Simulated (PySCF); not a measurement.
The dipole of `c1cc(C[SiH3])cn1[SiH3]` from its density and from atomic charges.

Coordinates (PBE0-D3(BJ)/def2-SVP, Å) and charges (e) from the PBE0/pcSseg-1 density (PySCF):

```
atom       x       y       z  Mulliken      IAO  Hirshfeld  ESP-fitted
 Si1  -2.655   1.034  -0.723   +0.5104  +0.6000    +0.3043     +0.4986
  C2  -1.682  -0.152   0.386   -0.3878  -0.5336    -0.1533     -0.3393
  C3  -0.254  -0.264  -0.042   -0.3024  -0.0432    -0.0316     +0.1370
  C4   0.245  -0.982  -1.174   -0.1635  -0.2275    -0.0975     -0.2906
  C5   1.606  -0.799  -1.214   +0.1713  -0.1081    -0.0355     -0.2709
  N6   1.980   0.003  -0.157   -0.7086  -0.3430    -0.1105     +0.0195
 Si7   3.594   0.673   0.114   +0.6402  +0.7324    +0.3784     +0.4558
  C8   0.839   0.332   0.550   +0.2035  -0.1330    -0.0432     -0.3761
  H9  -4.085   1.120  -0.285   -0.0981  -0.1235    -0.0842     -0.1490
 H10  -2.624   0.561  -2.141   -0.0861  -0.1171    -0.0799     -0.1279
 H11  -2.053   2.401  -0.660   -0.0844  -0.1162    -0.0810     -0.1233
 H12  -1.752   0.213   1.424   +0.1451  +0.1515    +0.0450     +0.1151
 H13  -2.180  -1.135   0.366   +0.1587  +0.1542    +0.0444     +0.1122
 H14  -0.340  -1.581  -1.871   +0.0638  +0.1518    +0.0486     +0.1961
 H15   2.346  -1.191  -1.909   +0.1071  +0.1534    +0.0525     +0.1995
 H16   3.764   1.989  -0.567   -0.0773  -0.1236    -0.0728     -0.0878
 H17   4.570  -0.308  -0.436   -0.0927  -0.1111    -0.0663     -0.0910
 H18   3.766   0.848   1.583   -0.0903  -0.1124    -0.0671     -0.0919
 H19   0.890   0.959   1.439   +0.0911  +0.1489    +0.0501     +0.2142
```

Form Σ q r in debye for every column and set it beside the full dipole.

The full density gives (1.56, 0.05, 0.60) D, 1.67 D in size; dipole vectors point from the negative to the positive end.

```
    scheme    μx    μy    μz  size (D)  share of the full size (%)  angle to the full dipole (°)
  Mulliken  0.64  1.60  0.27      1.75                         105                            65
       IAO  2.02  1.24  0.18      2.38                         142                            33
 Hirshfeld  1.67  0.30  0.43      1.75                         105                            11
ESP-fitted  1.53  0.05  0.59      1.64                          98                             0
```

Which set comes closest?

Length of the difference vector: ESP-fitted 0.03 D, Hirshfeld 0.33 D, IAO 1.35 D, Mulliken 1.84 D. Closest: ESP-fitted. The schemes that divide the density aren't constrained to reproduce the dipole.

What is left for the Hirshfeld atoms' own dipoles?

The Hirshfeld atoms' densities add up to the full density, so μ = Σ q r + Σ (atomic dipoles). The atomic dipoles sum to (1.56, 0.05, 0.60) − (1.67, 0.30, 0.43) = (-0.11, -0.25, 0.17) D, 0.33 D in size.

With the origin at the mean of the coordinates, (0.315, 0.196, -0.280) Å, which are the largest single terms, by size, of the IAO dipole along the direction of the full one?

Si7 +11.31, Si1 -8.38, C2 +4.19, N6 -2.62, H9 +2.42 D; all 19 atoms together +1.99 D. The single terms depend on the origin, their sum doesn't.

Give the size of the full dipole in other units.

1.67 D = 0.657 au = 0.348 e·Å = 5.57 × 10⁻³⁰ C·m.

Isolated species at its PBE0-D3(BJ)/def2-SVP geometry (one conformer only).

Shape of the structure used: `[SiH3:1][CH2:2][c:3]1[cH:4][cH:5][n:6]([SiH3:7])[cH:8]1`: Si1–C2–C3–C4 -75°.

Cost: the PBE0/pcSseg-1 NMR shielding run behind this (19 atoms in its input) took 73 s of wall time on one thread of Arm Neoverse N1, with a peak memory of 0.88 GiB. The host was shared, so the time is rough.
